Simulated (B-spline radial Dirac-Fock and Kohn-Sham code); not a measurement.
Cross section and asymmetry of the 5p1/2 subshell of Fr⁺

System: francium as Fr⁺, [Xe] 4f14 5d10 6s2 6p6. The computed 5p1/2 threshold is 193.1 eV; without correlation, outer thresholds are uncertain by 1 to 2 eV.

The run's input, task.json:

```json
{"items": [{
  "Z": 87,
  "q": 1,
  "cfg": [[1, 0, 2], [2, 0, 2], [2, 1, 6], [3, 0, 2], [3, 1, 6], [3, 2, 10], [4, 0, 2], [4, 1, 6], [4, 2, 10], [4, 3, 14], [5, 0, 2], [5, 1, 6], [5, 2, 10], [6, 0, 2], [6, 1, 6]],
  "A": 223,
  "rrms": 5.6951,
  "do": ["binding", "quiet", "photo", "scan"],
  "hv": [80, 141.0, 150, 264.0, 600, 1000, 3080.0, 4490.0, 4650.0, 6000, 22162.9, 36700.0, 39600.0, 59318.2, 100000, 108000.0]
}]}
```

Command: `python xray_run.py task.json out`

Level of theory: Dirac-Hartree-Slater photoionisation with all multipoles and Dirac-Fock thresholds; a B-spline atomic structure program. Interchannel coupling and autoionising resonances are not included, so magnitudes near threshold are approximate.

Q: How do σ and β run from threshold to 400 eV kinetic energy?

A: The cross section shows no minimum in this range. It is largest at the lowest energy, 0.279 Mb. β ranges from -0.05 (at 204.6 eV) to 1.85.

| kinetic energy (eV) | σ (Mb) | β |
| --- | --- | --- |
| 1.5 | 0.279 | 1.75 |
| 1.9 | 0.276 | 1.78 |
| 2.3 | 0.272 | 1.80 |
| 2.9 | 0.268 | 1.83 |
| 3.7 | 0.263 | 1.84 |
| 4.6 | 0.257 | 1.85 |
| 5.7 | 0.250 | 1.85 |
| 7.2 | 0.241 | 1.84 |
| 9.0 | 0.232 | 1.81 |
| 11.2 | 0.221 | 1.78 |
| 14.0 | 0.210 | 1.73 |
| 17.5 | 0.196 | 1.66 |
| 21.9 | 0.179 | 1.58 |
| 27.4 | 0.164 | 1.48 |
| 34.2 | 0.147 | 1.36 |
| 42.8 | 0.129 | 1.20 |
| 53.5 | 0.111 | 1.02 |
| 66.9 | 0.0931 | 0.79 |
| 83.7 | 0.0770 | 0.55 |
| 104.7 | 0.0628 | 0.32 |
| 130.9 | 0.0509 | 0.11 |
| 163.6 | 0.0415 | -0.02 |
| 204.6 | 0.0345 | -0.05 |
| 255.8 | 0.0292 | 0.04 |
| 319.9 | 0.0251 | 0.23 |
| 400.0 | 0.0218 | 0.48 |
